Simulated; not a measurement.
Someone proposes this structure and relaxes it. TaO2Cl, start shape: trigonal planar.

```xyz
4

Ta     0.0760     0.1316     0.0000
O      2.2429     0.1316     0.0000
O     -1.0074     2.0082     0.0000
Cl    -1.3114    -2.2715     0.0000
```
Charge 0, spin multiplicity 1.

Calculation: PBE-D3(BJ)/def2-TZVP with def2 ECPs, restricted.

After 8 energy evaluations the energy has fallen by 129.7 kcal/mol and the intended bonds are there, in a shape that is trigonal planar. The end point (C2v): first-order saddle, 135i cm⁻¹. The lowest imaginary mode moves mainly O2, O3. The symmetry of the start probably held the run here.
Followed downhill from there, the structure relaxes by a further 8.30 kcal/mol and now the bonds are those of the previous point, in a shape that is pyramidal, angles summing to 322° (now against before: Cl–Ta 2.32 against 2.37 Å; sorted bond angles differing by up to 17°). The end point (Cs): minimum.

Final distances Ta1–O2 1.745 Å, Ta1–O3 1.745 Å, Ta1–Cl4 2.319 Å; angles at Ta1 105, 108, 108°.

Spin–orbit coupling is left out, which matters for heavy atoms. Bonds are judged by distance (1.2 times the sum of covalent radii, 1.32 for bridging hydrogen, 1.5 where pieces are held stiffly; atoms across a flat four-ring of two O, N, S or halogen bridges, and doubly bridged s-block atoms, are not joined).
